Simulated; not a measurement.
Isolated molecules relaxed with PBE0-D4/def2-TZVP; ΔE leaves out vibrations. CCSD(T)/CBS is the MP2 limit (def2-TZVPP, def2-QZVPP) plus CCSD(T) − MP2 in def2-TZVPP, frozen cores. This one scheme is used for every species. Functionals use def2-TZVPP. Each species was taken in one conformer, which may not be the lowest.

Reaction (adduct formation): `[CH3][AlH][CH3]` + NH₃ → `[CH3][AlH-]([CH3])[NH3+]`

CCSD(T)/CBS gives -26.9 kcal/mol.

(1) Another level gave -23.1 kcal/mol. Which?
A. BHLYP/def2-TZVPP
B. r2SCAN0-D4/def2-TZVPP
C. BHLYP-D4/def2-TZVPP
D. HF/def2-TZVPP

Largest T1 diagnostic among the species: 0.009.

Answers

(1) D. HF/def2-TZVPP -23.1, BHLYP -25.2, BHLYP-D4 -27.6, r2SCAN0-D4 -28.8 kcal/mol.

From PBE to PBE0 (25 % exact exchange), in def2-TZVPP and without D4, ΔE moves by −1.4 kcal/mol. Leaving LDA and LC-ωPBE aside and taking each functional with its dispersion term where it has one, the values, not all of them listed here, spread over 4.0 kcal/mol, from r2SCAN0-D4 to BLYP-D4. LDA lies −7.1 kcal/mol from PBE without D4.

CCSD(T)/CBS has its own doubt, a few kJ/mol and more with outer-core shells, so smaller differences from it don't rank the levels.

Wall times of runs on species here (4 to 14 atoms): LC-wPBE/def2-TZVPP single point (2 runs), 0.75 to 2.2 s each; PBE0-D4/def2-TZVP vibrational analysis (3 runs), 7.5 s to 2.1 min each. They ran on 2 to 4 threads of AMD EPYC 7R13 or Arm Neoverse V2 (where recorded). Some hosts were shared, so the times are rough. The program was a development build.
